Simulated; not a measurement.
The numbers below are computed, except where a source is named.
The protactinium ion Pa90+, 1s1. Code: a radial shooting solver on a logarithmic mesh with Libxc functionals. Model: non-relativistic Kohn-Sham, PBE, spin-polarised, spherical densities, point nucleus. Every spin shell is full or empty, so the densities are truly spherical. Functionals are evaluated on that one density, not self-consistently. Rank these orbital-free kinetic functionals by their error against the exact value of the orbitals, and give that value: Thomas-Fermi, von Weizsacker, TF + vW, TF + vW/9, APBEK, Perdew 92, Pearson, PG1, DePristo-Kress.

Answer. Exact: 4139.90 hartree. From best to worst, with 100 (|E| - |E exact|)/|E exact| (equal figures are ties): von Weizsacker 0.00, Pearson -2.21, APBEK +2.21, TF + vW/9 +2.89, Perdew 92 +2.92, DePristo-Kress +3.10, Thomas-Fermi -8.22, PG1 +55.51, TF + vW +91.78.

The calculation behind this took 0.08 s of wall time on one thread (processor not recorded).
